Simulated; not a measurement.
`BC(C)[SiH2]S` + CH₃NH₂ → `BNC` + `CC[SiH2]S`  (ligand exchange at a B–C bond)

Computed with an electronic-structure code on PBE0-D4/def2-TZVP structures; ΔE is electronic, products minus reactants. CCSD(T)/CBS adds triple-zeta CCSD(T) − MP2 to the extrapolated MP2 energy (def2 sets, frozen cores). Functionals use def2-TZVPP. One conformer a species, not always the lowest.

| level | ΔE (kcal/mol) |
| --- | --- |
| revPBE | -34.5 |
| CAM-B3LYP | -37.3 |

Q: What does CCSD(T)/CBS give? (Best estimate.)

A: Computed: -34.0 kcal/mol. The listed levels differ from it by -0.5, -3.3 kcal/mol.

Q: What do rigid-rotor, harmonic-oscillator terms from PBE0-D4/def2-TZVP frequencies (298.15 K, 1 bar) make of the CCSD(T)/CBS value? (Estimate.)

A: The calculation gave: ΔZPE = +1.1 kcal/mol, ΔH = -33.3 kcal/mol, ΔS = -3 J/(mol·K), ΔG = -33.0 kcal/mol. Modes under 50 cm⁻¹ make the entropy rough.

Largest T1 diagnostic among the species: 0.012.

The D4 term adds +1.5 kcal/mol with B3LYP and +0.8 kcal/mol with PBE0; it sums over pairs of atoms, weighted by their polarisabilities, and B3LYP, whose exchange is more repulsive, gets the larger term. Leaving LDA and LC-ωPBE aside and taking each functional with its dispersion term where it has one, the values, not all of them listed here, spread over 3.6 kcal/mol, from CAM-B3LYP-D4 to revPBE-D4. At CCSD(T), def2-SVP lies −4.3 kcal/mol from the extrapolated value and def2-TZVPP −0.5 kcal/mol.

B3LYP here is the variant with VWN-RPA as its local correlation; programs differ in this.

CCSD(T)/CBS has its own doubt, a few kJ/mol and more with outer-core shells, so smaller differences from it don't rank the levels.

Wall-clock times of runs on species here (7 to 14 atoms): revPBE-D4/def2-TZVPP single point (4 runs), 0.75 to 2.2 s each; PBE0-D4/def2-TZVPP single point (4 runs), 0.85 to 3 s each; B3LYP-D4/def2-TZVPP single point (4 runs), 1.1 to 4.9 s each; PBE0-D4/def2-TZVP vibrational analysis (4 runs), 25 s to 2.7 min each. They ran on 2 to 4 threads of Arm Neoverse V2 or Intel Xeon Platinum 8259CL (where recorded). Some hosts were shared, so the times are rough. The program was a development build.
